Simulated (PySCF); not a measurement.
Someone meant to run M06/def2-SVP in PySCF on arsenic atom (As), quartet.

PySCF was given this input:
```python
from pyscf import gto, scf, dft

mol = gto.Mole()
mol.atom = '''
    As    0.00000000    0.00000000    0.00000000
'''
mol.basis = 'def2-svp'
mol.spin = 3
mol.verbose = 4
mol.build()

mf = dft.UKS(mol)
mf.xc = 'm06'
mf.kernel
print('E =', mf.e_tot)
```

Output, abridged:

```
PySCF version 2.14.0

[INPUT] verbose = 4
[INPUT] num. atoms = 1
[INPUT] num. electrons = 33
[INPUT] charge = 0
[INPUT] spin (= nelec alpha-beta = 2S) = 3
[INPUT] symmetry False subgroup None
[INPUT] Mole.unit = angstrom
[INPUT] Symbol           X                Y                Z      unit          X                Y                Z       unit  Magmom
[INPUT]  1 As     0.000000000000   0.000000000000   0.000000000000 AA    0.000000000000   0.000000000000   0.000000000000 Bohr   0.0

nuclear repulsion = 0
number of shells = 12
number of NR pGTOs = 74
number of NR cGTOs = 32
basis = def2-svp
ecp = {}
E = 0
```

Question: What went wrong, and how is it mended?

Answer: mf.kernel was named but not called. No SCF is run; the script ends without an error and prints an energy of 0. Mend: mf.kernel().
```diff
 mf.xc = 'm06'
-mf.kernel
-print('E =', mf.e_tot)
+mf.kernel()
```
The mended run converges to -2235.46435 Eh.
